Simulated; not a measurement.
The numbers below are computed, except where a source is named.
Question: Species: Cf. Configuration: [Rn] 5f10 7s2. Level of theory: scalar-relativistic Kohn-Sham, PBE, spin-polarised, spherical densities, finite nucleus; open shells are filled with parallel spins first (spin-orbit coupling, left out, can overturn this in heavy ions); Fermi nuclear charge, rms radius 5.84 fm (estimated from 0.836 A^(1/3) + 0.57 fm); hard spherical wall at 3.5 bohr (a radial shooting solver on a logarithmic mesh with Libxc functionals). Some entries of the table are withheld. Estimate them.

orbital,occ.,eigenvalue (eV),<r> (bohr),r(max) (bohr)
1s down,1,-135472.3,0.01240,0.007212
1s up,1,-135472.3,0.01240,0.007212
2s up,1,-25953.93,0.05199,0.04370
2s down,1,-25953.91,0.05199,0.04370
2p up,3,-21054.22,0.04935,0.03806
2p down,3,-21054.20,0.04935,0.03806
3s up,1,-6673.832,0.1343,0.1242
3s down,1,-6673.337,0.1343,0.1242
3p up,3,-5333.219,0.1400,0.1286
3p down,3,-5332.694,0.1400,0.1286
3d up,5,-4279.194,0.1278,0.1055
3d down,5,-4278.781,0.1278,0.1055
4s up,1,-1751.217,0.2889,0.2757
4s down,1,-1750.904,0.2890,0.2758
4p up,3,-1314.298,0.3140,0.2978
4p down,3,-1314.041,0.3140,0.2978
4d up,5,-913.0229,0.3247,0.3003
4d down,5,-912.7355,0.3247,0.3003
4f up,7,-502.1237,0.3157,0.2577
4f down,7,-501.6562,0.3156,0.2577
5s up,1,-388.9993,0.5900,0.5639
5s down,1,-387.4941,0.5892,0.5634
5p up,3,-250.2035,0.6680,0.6301
5p down,3,-248.2622,0.6669,0.6293
5d up,5,-114.7645,0.7752,0.7047
5d down,5,-112.4753,0.7740,0.7034
6s up,1,-45.5901,1.312,1.191
6s down,1,-43.5256,1.320,1.194
6p up,3,-14.0338,1.622,1.456
6p down,3,-12.5600,1.637,1.466
5f up,7,6.9212,1.165,0.8761
5f down,3,9.1208,1.182,0.8757
6d up,0,14.5380,2.004,1.982
6d down,0,15.3942,2.018,2.004
7s up,1,19.5361,(1),2.423
7s down,1,20.2516,(2),2.432
7p up,0,37.6120,(3),2.606
7p down,0,38.4592,(4),2.613
6f up,0,44.3358,2.153,2.472
6f down,0,45.0742,2.145,2.481

Answer: 
(1) 7s up <r> (bohr): 2.204
(2) 7s down <r> (bohr): 2.205
(3) 7p up <r> (bohr): 2.179
(4) 7p down <r> (bohr): 2.174

Time and hardware: the calculation behind this took 0.31 s of wall time on one thread (processor not recorded).
